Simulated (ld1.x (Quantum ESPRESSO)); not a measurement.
astatine TM semilocal: all-electron and pseudo phase curves

```json
{
  "Element": "astatine (At)",
  "Generator": "ld1.x (Quantum ESPRESSO) 7.5",
  "Type": "norm-conserving Troullier–Martins (semilocal form)",
  "Functional": "PBEsol",
  "Relativity": "scalar-relativistic",
  "Frozen core": "[Xe] 4f14 5d10",
  "Valence charge": "7",
  "Reference configuration": "6s2 6p4.5 (charge +0.5)",
  "Partial waves": "6p (bound): rc 1.85 bohr; 6s (bound): rc 1.65 bohr",
  "Local potential": "the s channel",
  "Core correction": "Bessel-smoothed model core inside 1.05 bohr"
}
```

The phase is arctan(r·u′/u) with u = r·R(r), unwrapped; energies in Ry, scanned from -4 to 5 Ry. A pole is an energy at which the radial function vanishes at the test radius. The pseudo phase is shifted by a multiple of π to meet the all-electron one at the reference energy, and phase errors are pseudo minus all-electron; the curves can meet again beyond the range given. Levels narrower than the energy grid can be missing from the lists of poles.

Problem. For each channel, where are the poles, and over which energies does the pseudopotential scatter like the atom?

Solution.

```json
{"channel": "s", "radius (bohr)": "1.99", "reference energy (Ry)": "-1.73", "poles, all-electron": "1.78", "poles, pseudo": "1.52", "unbroken range about the reference energy with phases within 0.05 rad": "below 3.6", "phase error 1 Ry above the reference energy (rad)": "-0.004"}
{"channel": "p", "radius (bohr)": "1.99", "reference energy (Ry)": "-0.77", "poles, all-electron": "4.80", "poles, pseudo": "3.37", "unbroken range about the reference energy with phases within 0.05 rad": "below 2.0", "phase error 1 Ry above the reference energy (rad)": "-0.026"}
```

Phases in the p channel:

```csv
E (Ry),all-electron,pseudo
-4.00,1.252,1.239
-3.76,1.236,1.224
-3.52,1.218,1.206
-3.28,1.197,1.186
-3.04,1.173,1.163
-2.80,1.146,1.135
-2.56,1.113,1.103
-2.32,1.073,1.064
-2.08,1.025,1.017
-1.84,0.965,0.958
-1.60,0.888,0.883
-1.36,0.789,0.785
-1.12,0.657,0.655
-0.88,0.480,0.480
-0.64,0.251,0.251
-0.40,-0.026,-0.030
-0.16,-0.317,-0.330
0.08,-0.578,-0.600
0.32,-0.787,-0.816
0.56,-0.946,-0.979
0.80,-1.065,-1.102
1.04,-1.155,-1.195
1.28,-1.225,-1.267
1.52,-1.281,-1.325
1.76,-1.326,-1.373
2.00,-1.364,-1.413
2.24,-1.395,-1.448
2.48,-1.422,-1.478
2.72,-1.445,-1.506
2.96,-1.466,-1.531
3.20,-1.484,-1.555
3.44,-1.500,-1.577
3.68,-1.515,-1.600
3.92,-1.529,-1.623
4.16,-1.541,-1.646
4.40,-1.553,-1.672
4.64,-1.564,-1.700
4.88,-1.574,-1.732
```

Time and hardware: the calculation behind this took 1.6 s of wall time on one thread (processor not recorded).
